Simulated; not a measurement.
Coupled-cluster diagnostics for [Cu(CO)4]+ (CuC₄O₄⁺).

Geometry of the singlet (PBE0-D4/def2-SVP):

```tsv
atom	x (Å)	y (Å)	z (Å)
Cu1	0.0031	0.0008	0.0012
C2	-1.4659	1.3408	0.2193
O3	-2.2930	2.0873	0.3377
C4	1.6232	0.9030	-0.7452
O5	2.5300	1.4109	-1.1635
C6	-0.5970	-1.4389	-1.2502
O7	-0.9341	-2.2462	-1.9503
C8	0.4430	-0.8026	1.7782
O9	0.6907	-1.2552	2.7728
```

Correlated methods freeze 17 core orbitals.

Estimate the CCSD(T) correlation energy, the shares of MP2 and (T), T1 and the reference's ⟨S²⟩ for: charge 1, singlet, own geometry in def2-SVP; charge 2, doublet, vertical in def2-SVP; and the rough time on 4 threads of Arm Neoverse N1 on a shared host.


```csv
state,basis,correlation (eV),MP2 share (%),(T) share (%),T1,⟨S²⟩ (pure),wall time
"charge 1, singlet, own geometry",def2-SVP,-42.463,98.2,4.4,0.025,0.00 (0.00),66 s
"charge 2, doublet, vertical",def2-SVP,-40.437,96.2,3.9,0.025,0.75 (0.75),4.9 min
```
Customary marks for T1 are 0.02 (closed shells), 0.045 (open shells) and about 0.05 (3d metals). T1 exceeds 0.02 in 2 of 2 rows and 0.045 in 0; the higher it lies, the less the single-reference result can be trusted.
